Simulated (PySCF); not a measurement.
Mapped SMILES: `[Br:1][c:2]1[cH:3][p:4][cH:5][cH:6][c:7]1[CH:8]1[CH2:9][CH2:10]1`; H(Xn) means a hydrogen on atom n. Ha(C9), Ha(C10) are cis to C7 on the ring; Hb(C9), Hb(C10) are trans to C7 on the ring.

Method: PBE0-D3(BJ)/def2-SVP structure, GIAO PBE0/pcSseg-1 shieldings, in PySCF (single conformer, gas phase, non-relativistic Hamiltonian, averaged over atoms made equivalent by symmetry, fast rotation or ring inversion).

References, each an isolated molecule treated in the same way: ¹³C (σ = 184.41 ppm) and ¹H (σ = 31.27 ppm) against TMS; HBr for ⁷⁹Br (σ = 2584.45 ppm); ³¹P (σ = 310.13 ppm) vs H3PO4.

```json
{"atoms": "C2", "nucleus": "¹³C", "count": "1", "δ (ppm)": "153.6"}
{"atoms": "C8", "nucleus": "¹³C", "count": "1", "δ (ppm)": "22.1"}
{"atoms": "C3", "nucleus": "¹³C", "count": "1", "δ (ppm)": "167.1"}
{"atoms": "C9/C10", "nucleus": "¹³C", "count": "2", "δ (ppm)": "?"}
{"atoms": "H(C3)", "nucleus": "¹H", "count": "1", "δ (ppm)": "9.08"}
{"atoms": "H(C5)", "nucleus": "¹H", "count": "1", "δ (ppm)": "8.74"}
{"atoms": "H(C8)", "nucleus": "¹H", "count": "1", "δ (ppm)": "2.06"}
{"atoms": "C7", "nucleus": "¹³C", "count": "1", "δ (ppm)": "151.1"}
{"atoms": "P4", "nucleus": "³¹P", "count": "1", "δ (ppm)": "215.7"}
{"atoms": "H(C6)", "nucleus": "¹H", "count": "1", "δ (ppm)": "?"}
{"atoms": "C5", "nucleus": "¹³C", "count": "1", "δ (ppm)": "162.5"}
{"atoms": "Ha(C9)/Ha(C10)", "nucleus": "¹H", "count": "2", "δ (ppm)": "?"}
{"atoms": "Br1", "nucleus": "⁷⁹Br", "count": "1", "δ (ppm)": "?"}
{"atoms": "Hb(C9)/Hb(C10)", "nucleus": "¹H", "count": "2", "δ (ppm)": "?"}
{"atoms": "C6", "nucleus": "¹³C", "count": "1", "δ (ppm)": "140.9"}
```

Task: Complete the table.

Result: 
- C9/C10: 9.4 ppm, three-membered-ring carbon; carbons of three-membered rings are unusually shielded
- H(C6): 7.80 ppm, hydrogen on an aromatic CH; the ring current deshields protons in the ring plane
- Hb(C9)/Hb(C10): 1.06 ppm, hydrogen on a three-membered-ring carbon; cyclopropane-type protons are shielded by the ring
- Ha(C9)/Ha(C10): 0.66 ppm, hydrogen on a three-membered-ring carbon; cyclopropane-type protons are shielded by the ring
- Br1: 626 ppm, bromine bonded to C

The calculation has no spin–orbit term, so carbons bonded to Br come out too deshielded (the heavy-atom effect is absent). Shifts are as computed. Against solution values, carbons near 30 ppm lie about +2 ppm off and those near 130 ppm about +5 ppm; carbons on Br a further +13 ppm (rms about the fit 1.9 ppm; single classes can miss by 10 ppm). Of 1328 compounds with measured shifts, 309 miss one by over three times the rms of a fit or turn the order of signals round; such compounds aren't used in these exercises. Signals without a measured value on file couldn't be tested in this way; 1H shifts scatter by 0.2 ppm about their fit, and single ones miss by 0.5 ppm. Experimental scales use liquid or dissolved standards, which lie at an offset from isolated H3PO4.

Timing: the PBE0/pcSseg-1 NMR shielding run behind this (18 atoms in its input) needed 63 s (wall time) on one thread of Arm Neoverse V1, with a peak memory of 1.2 GiB. The host was shared, so the time is rough.
